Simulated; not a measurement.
Neutral oganesson inside a hard spherical wall (all orbitals vanish at R), configuration held at [Rn] 5f14 6d10 7s2 7p6 and not refilled when levels cross. Method: scalar-relativistic Kohn-Sham, LDA (Slater exchange, Perdew-Wang correlation), spin-polarised, spherical densities, finite nucleus; Fermi nuclear charge, rms radius 6.14 fm (estimated from 0.836 A^(1/3) + 0.57 fm); computed with a radial shooting solver on a logarithmic mesh with Libxc functionals. Eigenvalues in eV for spin up, with the zero of energy where the potential of the charges vanishes at infinity; a dash marks a level that is unbound or too diffuse for the functional's potential to be trusted. A positive occupied level is held by the wall or, in an anion where self-interaction has pushed it up, behind a barrier. The pressure on the wall is -dE/dV.

R (bohr)  E (hartree)  kinetic (hartree)    e(6p)    e(6d)    e(7s)   e(7p)  e(7d, empty)  e(6f, empty)  pressure (GPa)
free      -54131.1808          75493.874  -112.25  -36.277  -28.026  -7.312             -             -               0
20        -54131.1808          75493.874  -112.25  -36.277  -28.026  -7.312         0.769         1.555        < 0.0001
12        -54131.1808          75493.874  -112.25  -36.276  -28.026  -7.311         1.285         3.539        0.000156
10        -54131.1807          75493.876  -112.24  -36.267  -28.017  -7.304         1.657         4.602         0.00424
7         -54131.1711          75493.961  -111.87  -35.910  -27.687  -7.005         3.476         7.467           0.661
6         -54131.1402          75494.183  -111.14  -35.195  -27.038  -6.381         5.363         9.287            3.77
5         -54131.0090          75494.969  -109.16  -33.307  -25.361  -4.578         9.550        12.507            23.4
3         -54127.0650          75513.621  -89.640  -15.373   -7.834  21.222        54.831        38.082            1970

Cost: 8 timed runs behind this took 0.37 to 0.4 s of wall time each (median 0.38 s), on one thread (processor not recorded).
